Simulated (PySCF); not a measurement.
# What moves σ(F)?

GIAO PBE0/pcSseg-1 on GFN2-xTB geometries (PySCF 2.14, gas phase, non-relativistic):

| SMILES | IAO charge (e) of F | σ(F) (ppm) |
| --- | --- | --- |
| C=C[C@](F)(C#CC)C(C)C | -0.324 | 379.9 |
| C#C[C@@](F)(C#CC)C=C | -0.308 | 339.8 |
| C=CC(F)(C#CC)C#CC | -0.313 | 337.9 |
| C=C[C@@](F)(C#CC)COC | -0.322 | 361.0 |
| C=CC(F)(F)C#CC | -0.297 | 278.0 |
| C=C[C@@](F)(C#CC)CC | -0.325 | 366.3 |
| C=C[C@](C)(F)C#CC | -0.325 | 351.0 |

Problem. Fit σ(F) as a line in the IAO charge of F. How well does it hold?

Solution. σ = -545.3 − 2814.3 x, with x in e; correlation -0.92, rms deviation 12.1 ppm, largest 18.4 ppm at `C=C[C@](C)(F)C#CC`. A charge says how many electrons sit at the atom, not how easily they circulate, so such a line holds only within like compounds.

Problem. A further member, `C=C[C@H](F)C#CC`, has x = -0.324. What does the line predict, and what does the calculation give?

Solution. The line gives 366.5 ppm; the calculation 367.5 ppm, a difference of 1.0 ppm, within the usual scatter of the fit.

Time and hardware: 8 timed runs behind this (PBE0/pcSseg-1 NMR shielding; inputs of 14 to 23 atoms) needed 16 to 70 s of wall time each (median 34 s), on one thread of Arm Neoverse V1 or Arm Neoverse V2. The hosts were shared, so the times are rough.
